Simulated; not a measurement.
Species: Pu III. Configuration: [Hg] 5f6 6p5.5 6f0.5 (fractional occupations, a model configuration).

Calculated with a radial shooting solver on a logarithmic mesh with Libxc functionals: scalar-relativistic Kohn-Sham, revPBE, spin-unpolarised, spherical densities, point nucleus.

Energy parts (eV):
| part | energy |
|---|---|
| total | -804650.51 |
| kinetic | 956869.40 |
| electron-nucleus | -2045226.55 |
| Hartree | 297066.84 |
| exchange-correlation | -13360.20 |

Orbitals (lengths in bohr, moments of r in powers of bohr; <r^-3> diverges for s and p1/2; r(max) is where P^2 peaks):
orbital,occ.,eigenvalue (eV),<r>,r(max),<r^2>,<r^-3>
1s,2,-122430.2,0.01320,0.007794,0.0002455,-
2s,2,-23092.84,0.05541,0.04666,0.003659,-
2p,6,-19020.71,0.05200,0.04016,0.003317,52120
3s,2,-5882.211,0.1430,0.1323,0.02345,-
3p,6,-4758.604,0.1479,0.1357,0.02540,12750
3d,10,-3821.057,0.1347,0.1110,0.02119,1388
4s,2,-1529.094,0.3091,0.2942,0.1077,-
4p,6,-1162.681,0.3340,0.3157,0.1266,3391
4d,10,-806.6027,0.3462,0.3186,0.1378,337.9
4f,14,-433.2128,0.3404,0.2756,0.1354,76.22
5s,2,-354.1011,0.6391,0.6081,0.4564,-
5p,6,-239.7918,0.7212,0.6772,0.5835,820.5
5d,10,-122.8245,0.8437,0.7628,0.8085,67.02
5f,6,-18.6527,1.350,0.9899,2.246,6.692
6s,2,-65.9366,1.412,1.293,2.224,-
6p,5.5,-38.9828,1.743,1.554,3.411,129.0
6d,0,-15.4375,2.655,2.193,8.086,5.470
6f,0.5,-5.4537,6.630,6.143,48.91,0.1663
7s,0,-16.2790,3.411,3.089,12.98,-

The highest occupied level is 6f at -5.454 eV. The configuration is held as typed, so some empty levels lie below it. Summed over all electrons, <r^2> = 78.32 bohr^2, which gives a Langevin (diamagnetic) susceptibility term of -62 x 10^-6 cm^3/mol.

Run on one thread of a shared host, so times are rough (Arm Neoverse N1): 0.3 s of CPU time, 0.3 s wall, 17 iterations on 2626 mesh points.
